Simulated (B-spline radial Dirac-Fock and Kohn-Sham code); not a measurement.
How the binding energies of Es⁷⁹⁺ add up

System: Es⁷⁹⁺, [Ar] 3d2; nuclear rms radius 5.8505 fm (A = 252).

Calculated with a radial B-spline solver, using Dirac-Fock energy differences between relaxed states, corrected for Breit and QED terms. The model has no electron correlation. Energies are counted from the vacuum level.

All terms are in eV, carry their sign (relaxation lowers the binding energy) and add up to the binding energy; ⟨r⟩ is the mean radius of the orbital in the initial state.

```tsv
subshell	−ε (Koopmans)	relaxation	Breit	QED	binding energy	⟨r⟩ (bohr)
1s	146437.7	-48.00	-622.93	-334.42	145432.3	0.012
2s	33764.8	-12.15	-80.50	-59.22	33613.0	0.050
2p1/2	32901.7	-16.38	-130.43	-7.38	32747.5	0.040
2p3/2	27271.0	-11.50	-63.30	-8.70	?	0.051
3s	13068.5	-1.65	-19.49	-15.43	13031.9	0.126
3p1/2	12711.0	-2.17	-31.60	-2.63	12674.6	0.117
3p3/2	11226.4	-1.46	-15.24	-2.94	11206.8	0.134
3d	10641.4	-1.96	-9.48	0.17	10630.2	0.119
```

Question: Which binding energy belongs in the row of 2p3/2?

Answer: 27187.5 eV, the sum of the terms in that row (to rounding).

For the deepest level, K (1s), the Breit terms make up -0.428 % of the binding energy, QED -0.230 % and orbital relaxation -0.033 %.

Spin-orbit splittings: 2p 5560.0 eV, 3p 1467.9 eV.

Going to the tabulated ground configuration of the next ion removes an electron from M4,5 (3d), computed at 10630.2 eV. NIST lists 10810 ± 140 eV as the ionisation energy of this species (theoretical), +179.85 eV from the computed value. Where a p, d or f shell is open in either ion the computed value averages over both j values and all terms, while the table refers to the lowest levels; that difference holds spin-orbit splitting (largest in heavy or highly charged ions), term energies where several electrons share open shells, and correlation, and it can reach 10 % or more.
